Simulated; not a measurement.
Reactions of CH₅ClInN (`[CH3][In]([NH2])[Cl]`).

Computed with an electronic-structure code on PBE0-D4/def2-TZVP structures; ΔE is electronic, products minus reactants. CCSD(T)/CBS adds triple-zeta CCSD(T) − MP2 to the extrapolated MP2 energy (def2 sets, frozen cores). This one scheme is used for every species. Functionals use def2-TZVPP. B3LYP here is the variant with VWN-RPA as its local correlation; programs differ in this. def2 core potentials past Kr. For In, Se outer-core shells are correlated without core-valence functions, which leaves a few kJ/mol of doubt a bond. Scalar relativity is left out up to krypton. Each species was taken in one conformer, which may not be the lowest.

```tsv
reaction	B2PLYP (kJ/mol)	B3LYP-D4 (kJ/mol)	HF/CBS(def2) (kJ/mol)	PBE0-D4 (kJ/mol)	CCSD(T)/CBS(def2) (kJ/mol)
`[CH3][In]([NH2])[Cl]` + H₂O → `[CH3][In]([OH])[Cl]` + NH₃	-18	-17	-18	-14	-13
`[CH3][In]([NH2])[Cl]` + `NC=[Se]` → `CNC=[Se]` + `[NH2][InH][Cl]`	45	41	37	41	46
`[CH3][In]([NH2])[Cl]` + NH₃ → `[NH2][In]([NH2])[Cl]` + CH₄	-21	-20	-24	-16	-20
`[CH3][In]([NH2])[Cl]` + H₂Se → `[CH3][In]([Cl])[SeH]` + NH₃	-102	-105	-108	-109	-103
```

Largest T1 diagnostic: 0.017, for `NC=[Se]`.

Wall times of runs on species here (3 to 9 atoms): PBE0-D4/def2-TZVPP single point (11 runs), 0.2 to 4.5 s each; PBE0-D4/def2-TZVP vibrational analysis (10 runs), 0.8 s to 2.5 min each. They ran on 2 to 4 threads of various AMD EPYC, Arm Neoverse and Intel Xeon processors (where recorded). Some hosts were shared, so the times are rough. The program was a development build.
